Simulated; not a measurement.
A set of 12 reactions (substitution), with CCSD(T)/CBS values in kJ/mol:

```json
{"reaction": "`B[CH2][AlH2]` + `BO` → `BO[CH2][AlH2]` + BH₃", "ΔE": "161.1"}
{"reaction": "`CC(F)(F)Cl` + `FC1N[SiH2]1` → `CN1[SiH2]C1F` + `FC(F)Cl`", "ΔE": "53.5"}
{"reaction": "`CCCOC` + CH₃OH → `COCCOC` + CH₄", "ΔE": "26.8"}
{"reaction": "`C=C(C=S)CF` + HCl → `C=C(Cl)CF` + `C=S`", "ΔE": "67.4"}
{"reaction": "`CC1([SiH3])C[SiH2]1` + HCl → `CC1(Cl)C[SiH2]1` + SiH₄", "ΔE": "65.0"}
{"reaction": "`BN/C=N/C=C` + `O[SiH3]` → `C=C/N=C/O[SiH3]` + `BN`", "ΔE": "-17.4"}
{"reaction": "`BOC[SiH2]C` + HBr → `C[SiH2]CBr` + `BO`", "ΔE": "-48.7"}
{"reaction": "`B[CH2][Al]([CH3])[CH3]` + H₂S → `[CH3][Al]([CH3])[CH2]S` + BH₃", "ΔE": "89.9"}
{"reaction": "`C=[N][AlH][CH2]C` + `C#CCO` → `C#CCOCC` + `C=[N][AlH2]`", "ΔE": "52.1"}
{"reaction": "`CSB(C)O` + `[F][Al]([F])[SH]` → `C[S][Al]([F])[F]` + `CSBO`", "ΔE": "70.5"}
{"reaction": "`[CH3][SnH3]` + `C[NH][GeH]([OH])[Cl]` → `C[NH][GeH]([Cl])[O]C` + `[SnH4]`", "ΔE": "87.0"}
{"reaction": "`CCCOC` + `C=C(O)S` → `C=C(S)OC` + `CCCO`", "ΔE": "1.8"}
```

Computed with an electronic-structure code on PBE0-D4/def2-TZVP structures; ΔE is electronic, products minus reactants. CCSD(T)/CBS is the MP2 limit (def2-TZVPP, def2-QZVPP) plus CCSD(T) − MP2 in def2-TZVPP, frozen cores. This one scheme is used for every species. Double bonds are as drawn, so ΔE can hold a change between cis and trans. DFT in def2-TZVPP. B3LYP here is the variant with VWN-RPA as its local correlation; programs differ in this. def2 core potentials past Kr. For Br, Ge, Sn outer-core shells are correlated without core-valence functions, which leaves a few kJ/mol of doubt a bond. Scalar relativity is left out up to krypton. Each species was taken in one conformer, which may not be the lowest. Close contacts that the SMILES don't draw, and that count in the energies: S···Al 2.52 Å in `[CH3][Al]([CH3])[CH2]S`.

Problem. Give the mean, mean absolute and largest difference (level minus CCSD(T)/CBS, kJ/mol) for: PBE-D4, r2SCAN-D4, B3LYP-D4, ωB97M-V, B2PLYP, r2SCAN, PBE0, MP2/def2-TZVPP, SCS-MP2/def2-TZVPP, CCSD(T)/def2-TZVPP, HF/def2-QZVPP, SCS-MP2/def2-QZVPP, HF/CBS(def2), CCSD/CBS(def2). (Estimate.)

Solution. Computed: 
```tsv
level	mean	mean absolute	largest
PBE-D4	-1.6	5.1	-10.4
r2SCAN-D4	-0.1	4.3	-8.8
B3LYP-D4	-3.8	6.2	-14.7
ωB97M-V	-1.6	3.0	-9.9
B2PLYP	-2.5	3.8	-7.8
r2SCAN	-0.1	4.1	-7.9
PBE0	-0.3	3.6	-7.8
MP2/def2-TZVPP	0.6	2.7	5.6
SCS-MP2/def2-TZVPP	-2.8	2.8	-5.7
CCSD(T)/def2-TZVPP	-1.4	2.4	-7.2
HF/def2-QZVPP	-6.4	8.1	-21.1
SCS-MP2/def2-QZVPP	-1.8	2.1	-4.5
HF/CBS(def2)	-6.4	8.0	-21.1
CCSD/CBS(def2)	0.0	1.0	-2.6
```

The largest T1 diagnostic in the set is 0.016, for `C=S` (customary mark 0.02).

CCSD(T)/CBS is a level of theory with its own doubt, and the functionals carry their triple-zeta basis error, so these figures describe this set and don't rank the functionals.

Wall-clock times of runs on species here (2 to 16 atoms): PBE-D4/def2-TZVPP single point (44 runs), 0.2 to 6 s each on 2 to 4 threads, plus one NVIDIA H100 GPU for 2 of the runs; r2SCAN-D4/def2-TZVPP single point (44 runs), 0.45 to 12 s each on 2 to 4 threads, plus one NVIDIA H100 GPU for 2 of the runs; PBE0-D4/def2-TZVP relaxation (44 runs), 0.6 s to 1.9 min each on 2 to 4 threads, plus one NVIDIA H100 GPU for 3 of the runs; PBE0-D4/def2-TZVP vibrational analysis (34 runs), 1.5 s to 4.4 min each on 2 to 4 threads, plus one NVIDIA H100 GPU for one of the runs. They ran on various AMD EPYC, Arm Neoverse and Intel Xeon processors (where recorded). Some hosts and some GPUs were shared, so the times are rough. The program was a development build.
